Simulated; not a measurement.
`O[SiH](Cl)C1=CC1` → `OC1=CC1` + `[SiH]Cl` at 400 K and 1 bar (silylene formation by 1,1-elimination).

Program: an electronic-structure code. Geometries: PBE0-D4/def2-TZVP. ΔE: electronic, gas phase. CBS: MP2 limit from def2 TZ/QZ plus the TZ coupled-cluster correction, frozen cores. This one scheme is used for every species. One conformer a species, not always the lowest.

```
           species  CCSD(T)/CBS energy (Eh)  H − E (kJ/mol)  S (J/(mol·K))
`O[SiH](Cl)C1=CC1`               -941.22079           227.3          408.4
         `OC1=CC1`               -191.62882           183.4          296.4
         `[SiH]Cl`               -749.43948            35.1          263.9
```

H − E and S are ideal-gas, rigid-rotor, harmonic terms from PBE0-D4/def2-TZVP, for one conformer and one mirror image of each species. 1 Eh = 2625.50 kJ/mol, R = 8.31446 J/(mol·K).

Problem. By hand: ΔE, ΔH, ΔS and ΔG.

Solution. ΔE = (-191.62882) + (-749.43948) − (-941.22079) = 0.15249 Eh = 400.4 kJ/mol. Δ(H − E) = 183.4 + 35.1 − 227.3 = -8.8, so ΔH = 391.6 kJ/mol. ΔS = 296.4 + 263.9 − 408.4 = 151.9 J/(mol·K). ΔG = 391.6 − 400 × (151.9)/1000 = 330.8 kJ/mol.

Problem. By hand: the equilibrium constant, and the temperature at which ΔG would vanish if ΔH and ΔS stayed fixed.

Solution. log₁₀ K = −ΔG/(RT ln 10) = -43.2. ΔG = 0 at ΔH/ΔS = 2578 K, far beyond where these terms or the molecules hold.

The number of gas molecules changes by +1, which sets the sign of ΔS. A doubt of 5 kJ/mol in ΔE shifts log₁₀ K by 0.7 here. Other conformers and mirror images would add mixing entropy, several J/(mol·K) or more a flexible species. Modes under 60 cm⁻¹, often nearly free rotors, make the harmonic entropy too high. These are equilibria of isolated gas molecules and say nothing of rates. Largest T1 diagnostic: 0.013 (customary marks: 0.02 for closed shells, 0.045 for open ones).

Wall times of runs on species here (3 to 11 atoms): PBE0-D4/def2-TZVP relaxation (3 runs), 5.5 to 57 s each; PBE0-D4/def2-TZVP vibrational analysis (3 runs), 11 s to 4.4 min each. They ran on 2 to 4 threads of Arm Neoverse V1 or Arm Neoverse V2 (where recorded). Some hosts were shared with other jobs. The program was a development build.
